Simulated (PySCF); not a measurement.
Mass spectrum arithmetic for trans-PdMe(PF3)2Br

Species: trans-PdMe(PF3)2Br, `[CH3][Pd]([Br])(<-[P](F)(F)F)<-[P](F)(F)F`.

Calculated from isotope tables alone.

Molar mass and exact mass?

For CH3BrF6P2Pd, with standard atomic weights, 1 × 106.420 + 1 × 12.011 + 3 × 1.008 + 2 × 30.974 + 6 × 18.998 + 1 × 79.904 = 377.295 g/mol. From the most abundant isotopes (106Pd, 12C, 1H, 31P, 19F, 79Br), 1 × 105.903486 + 1 × 12.000000 + 3 × 1.007825 + 2 × 30.973762 + 6 × 18.998403 + 1 × 78.918337 = 375.7832 u.

What cluster does the molecular ion M+• show when like nominal masses merge?

```tsv
nominal mass	m/z (centroid)	relative intensity
372	371.7848	1.9
374	373.7832	22.8
375	374.7843	42.2
376	375.7823	72.1
377	376.7823	41.6
378	377.7819	100.0
379	378.7853	1.1
380	379.7821	70.3
381	380.7855	0.8
382	381.7823	21.4
383	382.7858	0.2
```

Lines under 0.1 % of the tallest are left out. One electron mass, 0.00055 u, is taken off. Abundances used (%; other tables differ somewhat): 102Pd 1.02, 104Pd 11.14, 105Pd 22.33, 106Pd 27.33, 108Pd 26.46, 110Pd 11.72; 12C 98.93, 13C 1.07; 1H 99.9885, 2H 0.0115; 79Br 50.69, 81Br 49.31.

Protons, neutrons, electrons, and exact less nominal mass of the monoisotopic species?

174 protons, 202 neutrons and 174 electrons; 375.7832 − 376 = -0.2168 u.

What resolving power m/Δm just matches the spacing of the species with one 81Br and with one 108Pd?

They lie 0.00245 u apart at mass 377.78, so m/Δm is about 150000.

What share of all molecules is the monoisotopic species?

0.2733 × 0.9893 × 0.999885^3 × 1^2 × 1^6 × 0.5069 = 13.70 %.

Give the mass fraction of each element.

Pd 28.21 %, C 3.18 %, H 0.80 %, P 16.42 %, F 30.21 %, Br 21.18 %.

Which singly substituted isotopologues are there?

Intensity in % of the monoisotopic species:

```tsv
isotope	mass shift (u)	m/z	intensity (%)
102Pd	-3.99788	371.7848	3.73
104Pd	-1.99945	373.7832	40.76
105Pd	-0.99840	374.7843	81.71
13C	+1.00335	376.7860	1.08
2H	+1.00628	376.7890	0.03
81Br	+1.99795	377.7806	97.28
108Pd	+2.00041	377.7831	96.82
110Pd	+4.00167	379.7844	42.88
```

Species under 0.02 % are left out.

The PBE0-D3(BJ)/def2-SVP geometry optimisation behind this (14 atoms in its input) lasted 22 min of wall time on one thread of Arm Neoverse V2, with a peak memory of 1.4 GiB. The host was shared with other jobs, which can slow a run.
